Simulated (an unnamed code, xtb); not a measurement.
PBE against B3LYP (VWN5) for CH7ClSi2 (SMILES C[SiH2][SiH2]Cl), multiplicity 1. Each level is taken at its own relaxed geometries (xtb for GFN2-xTB; the unnamed code for the rest; where no basis is named, def2-TZVP; DFT functionals carry a dispersion term only where D3 is named).

The structure compared is the lowest at B3LYP (VWN5) among those that both levels reach and that pass the checks made (modes over 15 cm⁻¹, clear bonding, no singlet with degenerate open orbitals and, where defined, T1 under 0.022 for singlets or 0.03 for open shells and <S²> within 0.1 of the pure value). Its geometry at B3LYP (VWN5):

```xyz
11

C     -1.5245    -0.8585     0.0469
Si    -0.5120     0.7034    -0.2286
Si     1.7709     0.3674     0.2310
Cl     2.4973    -1.1898    -0.9535
H     -1.4674    -1.1863     1.0867
H     -2.5744    -0.6804    -0.1949
H     -1.1633    -1.6715    -0.5854
H     -0.6362     1.1682    -1.6338
H     -0.9873     1.7996     0.6580
H      2.0090    -0.0186     1.6428
H      2.5881     1.5667    -0.0693
```
Charge 0, spin multiplicity 1.

| quantity | GFN2-xTB | PBE | B3LYP (VWN5) | PBE − B3LYP (VWN5) |
|---|---|---|---|---|
| [SiH3][SiH2]CCl (C1) above C[SiH2][SiH2]Cl (C1) (kcal/mol) | 32.8 | 38.7 | 39.5 | -0.8 |
| mean Cl–Si bond (Å) | 2.033 | 2.087 | 2.087 | 0.000 |
| mean C–H bond (Å) | 1.087 | 1.099 | 1.092 | +0.007 |
| mean C–Si bond (Å) | 1.901 | 1.886 | 1.882 | +0.004 |
| mean Si–H bond (Å) | 1.468 | 1.498 | 1.485 | +0.014 |
| mean Si–Si bond (Å) | 2.317 | 2.352 | 2.353 | -0.001 |
| highest mode (cm⁻¹) | 3036 | 3064 | 3109 | -44 |
| harmonic zero-point energy (kcal/mol) | 44.11 | 44.15 | 45.47 | -1.33 |

Energy differences are electronic, without zero-point terms. The ab initio and DFT runs are restricted. Only some starts were tried; other isomers or loose complexes may lie lower. Modes are matched by rank, not by symmetry. 

B3LYP (VWN5) is itself an approximate functional, so these are differences between two approximations. Differences are taken before rounding.
Bonds are judged by distance (1.2 times the sum of covalent radii, 1.32 for bridging hydrogen, 1.5 where pieces are held stiffly; atoms across a flat four-ring of two O, N, S or halogen bridges, and doubly bridged s-block atoms, are not joined).
